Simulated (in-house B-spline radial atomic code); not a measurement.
Inner levels of roentgenium as electrons are removed. A shift is the extra binding of the orbital against the neutral atom ([Rn] 5f14 6d10 7s1). Computed with a B-spline radial code for spherical atoms: non-relativistic Hartree-Fock, average of the configuration, point nuclei.

For ions that NIST doesn't list, the configuration is carried over from the isoelectronic series.

This level leaves out relativity, spin-orbit splitting included, which matters for heavy ions.

| ion | configuration | shift of 3d (eV) | shift of 3s (eV) | shift of 2s (eV) | radius of 3d (bohr) | radius of 3s (bohr) | radius of 2s (bohr) | Σ<r²> (bohr²) | change of density at nucleus (bohr⁻³) |
| --- | --- | --- | --- | --- | --- | --- | --- | --- | --- |
| Rg76+ | [Ar] 3d10 4s2 4p5 | 4909.14 | 4812.23 | 5111.58 | 0.10996 | 0.13547 | 0.056422 | 0.82551 | 1387.71 |
| Rg77+ | [Ar] 3d10 4s2 4p4 | 5027 | 4925.32 | 5240.17 | 0.10985 | 0.13536 | 0.056411 | 0.75076 | 1549.62 |
| Rg78+ | [Ar] 3d10 4s2 4p3 | 5145.5 | 5038.98 | 5369.55 | 0.10975 | 0.13524 | 0.0564 | 0.6769 | 1713.12 |
| Rg79+ | [Ar] 3d10 4s2 4p2 | ? | ? | ? | ? | ? | ? | ? | ? |
| Rg80+ | [Ar] 3d10 4s2 4p1 | ? | ? | ? | ? | ? | ? | ? | ? |
| Rg81+ | [Ar] 3d10 4s2 | 5504.84 | 5383.4 | 5762.35 | 0.10943 | 0.1349 | 0.056367 | 0.46053 | 2213.21 |
| Rg82+ | [Ar] 3d10 4s1 | 5623.11 | 5493.95 | 5888.68 | 0.10934 | 0.1349 | 0.056364 | 0.38726 | -2311.32 |
| Rg83+ | [Ar] 3d10 | 5741.95 | 5604.99 | 6015.69 | 0.10924 | 0.13483 | 0.056359 | 0.31478 | -6900.4 |

Task: Fill in the row of Rg79+.

Result: shift of 3d (eV): 5264.64; shift of 3s (eV): 5153.22; shift of 2s (eV): 5499.71; radius of 3d (bohr): 0.10965; radius of 3s (bohr): 0.13513; radius of 2s (bohr): 0.056389; Σ<r²> (bohr²): 0.60392; change of density at nucleus (bohr⁻³): 1878.2.

Task: Fill in the row of Rg80+.

Result: shift of 3d (eV): 5384.42; shift of 3s (eV): 5268.03; shift of 2s (eV): 5630.64; radius of 3d (bohr): 0.10954; radius of 3s (bohr): 0.13501; radius of 2s (bohr): 0.056378; Σ<r²> (bohr²): 0.5318; change of density at nucleus (bohr⁻³): 2044.92.

Time and hardware: 9 timed runs behind this took 0.03 to 0.14 s of wall time each (median 0.06 s), on one thread (processor not recorded).
